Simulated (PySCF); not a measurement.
Problem. Give a PBE0-D3(BJ)/def2-SVP geometry of InChI=1S/C3H8N2Si/c1-5-3-6-2-4/h2-4H,6H2,1H3/b4-2-,5-3+.

Solution. 
```
atom  x, y, z in Å
C1    -2.7415    0.2208    0.1340
N2    -1.4302   -0.1002   -0.3525
C3    -0.5470    0.8112   -0.4051
Si4    1.1990    0.3730   -0.9781
C5     2.2913    0.1031    0.5572
N6     3.3381    0.7532    0.8760
H7    -3.4855   -0.0288   -0.6401
H8    -2.9729   -0.4216    0.9992
H9    -2.8658    1.2823    0.4280
H10   -0.7796    1.8504   -0.0720
H11    1.8075    1.5093   -1.7412
H12    1.1491   -0.8618   -1.8114
H13    1.9774   -0.6952    1.2591
H14    3.5497    1.4701    0.1696
```

Any rigid rotation of these coordinates is as good. Atoms count from 1 in this order. N6 (C=N nitrogen) is bent (angle 110.7°). Si4 (SiH2 silicon) is tetrahedral (angles from 106.6° to 110.9°). The C–N distances run from 1.270 Å (N2=C3, drawn double) to 1.435 Å (C1–N2, drawn single), a spread of 0.165 Å. Of the pairs four or more bonds apart, H9···H10 is among the closest relative to their van der Waals radii: 2.22 Å, 92 % of the sum of Bondi's values.

Bonds between heavy atoms (Å): C1–N2 1.435, N2=C3 1.270, C3–Si4 1.889, Si4–C5 1.903, C5=N6 1.273.

Computed, not measured: PBE0-D3(BJ)/def2-SVP geometry optimisation, gas phase in PySCF 2.14.0.

Point group: C1 (no symmetry element, even within 0.4 Å). Not checked by PBE0-D3(BJ)/def2-SVP frequencies. The numbers are those of one conformer (N2–C3–Si4–C5 -98°, C3–Si4–C5–N6 -120°).

Hardware: one thread of an Arm Neoverse V2, shared host with 96 logical CPUs at a one-minute load of 28. Cost: 26 s wall, 0.53 GiB resident at most. These figures are those of the optimisation.
